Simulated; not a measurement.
The numbers below are computed, except where a source is named.
Q: Coherent X-ray form factor from a spherical all-electron density. Code: a radial shooting solver on a logarithmic mesh with Libxc functionals. Model: Dirac Kohn-Sham, relativistic LDA (MacDonald-Vosko exchange, VWN5 correlation), spin-unpolarised, spherical densities, finite nucleus; Fermi nuclear charge, rms radius of each element as measured or else 0.836 A^(1/3) + 0.57 fm.

sin(theta)/lambda (1/angstrom)  f0 (electrons)
0.05                                    90.547
0.1                                     89.220
0.15                                    87.116
0.2                                     84.376
0.25                                    81.171
0.3                                     77.681
0.4                                     70.473
0.5                                     63.712
0.6                                     57.825
0.8                                     48.594
1                                       41.686
1.25                                    35.043
1.5                                     29.882
2                                       22.194

The species is in the configuration that NIST lists as its ground one. Which atom or ion scatters so?

A: The dubnium ion Db14+, [Rn] 5f5. Extrapolating in s^2 from the first two rows gives f0(0) = 91.0, near the electron count 91; among species with that count, the fall with angle is slower the higher Z, and the table is that of Z = 105; from so few rows the species is fixed only to a neighbour or two.

The calculation behind this took 0.15 s of wall time on one thread (processor not recorded).
